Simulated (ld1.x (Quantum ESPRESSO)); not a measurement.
## PBE ultrasoft dataset for Ga (Z = 31), scalar-relativistic all-electron reference.

Ga, ultrasoft, made with ld1.x (Quantum ESPRESSO) 7.5 (PBE, scalar-relativistic). Core [Ar] 3d10, reference 4s2 4p1. Waves: 4s (bound): rcut 1.60, rcutus 2.00 bohr; 4s channel at 0.5 Ry: rcut 1.60, rcutus 2.00 bohr; 4p (bound): rcut 1.55, rcutus 1.80 bohr; 4p channel at 0.35 Ry: rcut 1.55, rcutus 1.80 bohr; 4d channel at -0.2 Ry: rcut 1.80, rcutus 2.00 bohr; 4d channel at 1.15 Ry: rcut 1.80, rcutus 2.00 bohr. Local part: all-electron potential smoothed inside 1.95 bohr (lloc = -1). Core correction: a·sin(br)/r model core, default radius (core density twice the valence density). Augmentation charge: built from norm-conserving waves at rcut, not smoothed further.

All-electron outer shells of the reference configuration (PBE, scalar-relativistic, ld1.x):

| shell | level (eV) | outermost node (bohr) | outermost maximum (bohr) |
| --- | --- | --- | --- |
| 3p | -98.86 | 0.24 | 0.56 |
| 3d | -19.15 | – | 0.53 |
| 4s | -8.95 | 0.81 | 1.90 |
| 4p | -2.58 | 0.87 | 2.53 |

Task: Estimate the cutoffs (Ry, on a coarse ladder) from which the occupation-weighted sum of valence levels, in a spherical-Bessel basis at the reference potential, stays within 10 and 1 mRy of its value at 400 Ry.

Result: 6 Ry and 12 Ry.

Task: Does the potential have ghost states?

Result: Ghost state, extra bound levels that the all-electron valence spectrum of the same l lacks: d at -12.1 eV. A true bound ghost makes a file unfit for plane-wave use.

Task: Is the overlap operator S = 1 + Σ q|β⟩⟨β| positive definite (Bessel basis up to 400 Ry)?

Result: Yes: its lowest eigenvalue is 0.05 (d channel).

Task: Tests: 4s2 4p0; 4s1 4p0; 4s2 4p0.5; 4s2 4p1.3; 4s1 4p1; 4s1 4p2; 4s0 4p3. Which has the largest error in its energy relative to the reference configuration, and how large is it?

Result: 4s1 4p0, with -182 meV (all-electron minus pseudo) on +26.82 eV.

Run time: the calculation behind this took 2.5 s (wall time) on one thread (processor not recorded).
